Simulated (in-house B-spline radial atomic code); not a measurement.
## Ionising Np with different functionals

Computed with a B-spline radial code for spherical atoms: scalar-relativistic (spin-free X2C) Hamiltonian, Fermi nucleus of rms radius 5.74355 fm, spin-polarised at highest spin, spherical fractional occupations for the functionals, and exact exchange of hybrids averaged over the configuration. The ionisation energy is the difference of two self-consistent energies, [Rn] 5f4 6d1 7s2 → [Rn] 5f4 6d1 7s1, without Breit or QED terms; ε is the level of the shell that loses the electron (its least bound occupied spin orbital). There is no spin-orbit coupling in this Hamiltonian.

| method | rung | ΔSCF (eV) | -ε(7s) (eV) |
| --- | --- | --- | --- |
| PBE0 | global hybrid | 5.96 | 4.37 |
| B3LYP | global hybrid | ? | ? |
| TPSSh | global hybrid | 5.90 | 3.98 |
| BHandHLYP | global hybrid | 6.01 | 4.84 |
| r2SCAN0 | global hybrid | 5.75 | 4.40 |
| B97-1 | global hybrid | 6.42 | 4.31 |
| HSE06 | range-separated hybrid | 5.99 | 4.07 |
| wB97X | range-separated hybrid | 6.57 | 6.20 |
| CAM-B3LYP | range-separated hybrid | 6.17 | 5.29 |
| LC-wPBE | range-separated hybrid | ? | ? |

Problem. What does LC-wPBE give?

Solution. ΔSCF 5.72 eV, and -ε(7s) = 5.95 eV.

Problem. What does B3LYP give?

Solution. ΔSCF 6.26 eV, and -ε(7s) = 4.37 eV.

Problem. Among the functionals, which spreads more, the ΔSCF values or the orbital energies?

Solution. The orbital energies: ΔSCF values span about 0.85 eV and the orbital energies 2.22 eV.

Problem. How do they compare with the NIST value?

Solution. NIST lists 6.266 eV (measured, ground level to ground level). Errors run from -0.55 to +0.31 eV; B3LYP is closest (-0.01 eV), but part of that can be cancellation, since the calculations leave out spin-orbit coupling, Breit-QED terms, multiplet and fine-structure energies.

Run times: 10 timed runs behind this took 1.6 to 14 s of wall time each (median 2 s), on one thread (processor not recorded).
